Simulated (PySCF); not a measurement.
Predicted microwave data (PBE0/def2-SVPD in PySCF (dipole) on a GFN2-xTB geometry, gas phase) for one isomer of C6H10S:

* Rotational constants: A = 7459, B = 919.4, C = 879.4 MHz
* Dipole components: |μa| = 0.51 D, |μb| = 0.96 D, |μc| = 0.00 D
* Inertial defect: -42.77 u·Å²
* κ: -0.99

**Question.** Which structure is it? (One computed conformer of each.)
A. `[CH2:1]=[CH:2][CH2:3][C:4](=[CH2:5])[S:6][CH3:7]` with C1–C2–C3–C4 -115°, C2–C3–C4–C5 -95°, C3–C4–S6–C7 -174°
B. `[CH2:1]=[CH:2][CH2:3][CH:4]1[CH2:5][S:6][CH2:7]1` with C1–C2–C3–C4 -118°, C2–C3–C4–C5 178°, C3–C4–C5–S6 -133°, C4–C5–S6–C7 10°, C5–S6–C7–C4 -10°, C3–C4–C7–S6 133°
C. `[CH3:1][S:2]/[CH:3]=[CH:4]\[CH:5]1[CH2:6][CH2:7]1` with C1–S2–C3–C4 180°, C3–C4–C5–C6 -145°
D. `[CH3:1][C:2](=[S:3])[CH:4]=[C:5]([CH3:6])[CH3:7]` with C1–C2–C4–C5 -179°

**Answer.** C. It is CS/C=C\C1CC1, a near-prolate asymmetric top, point group Cs. The candidates at the same level (rigid rotor, commonest isotopes):

```
       SMILES  A (MHz)  B (MHz)  C (MHz)  μa (D)  μb (D)  μc (D)  Δ (u·Å²)  point group                        rotor
CC(=S)C=C(C)C     3565     1461     1057    2.84    2.04    0.01     -9.29      near Cs               asymmetric top
   C=CCC1CSC1     5812     1118     1005    1.84    0.93    0.33    -36.25           C1  near-prolate asymmetric top
  C=CCC(=C)SC     3658     1376     1116    0.74    0.62    0.54    -52.77           C1               asymmetric top
 CS/C=C\C1CC1     7459    919.4    879.4    0.51    0.96    0.00    -42.77           Cs  near-prolate asymmetric top
```

`C=CCC(=C)SC` has A 51 % too low; `CC(=S)C=C(C)C` has B 59 % too high; `C=CCC1CSC1` has A 22 % too low. In the right answer the mirror of this Cs structure is the ab plane, so μc vanishes by symmetry. No structure here is proved a minimum.

Run times: 4 timed runs behind this (TDDFT PBE0/def2-SVPD; inputs of 17 atoms) took 24 s to 1.8 min of wall time each, on one thread of various Intel Xeon processors (where recorded). Some hosts were shared with other jobs.
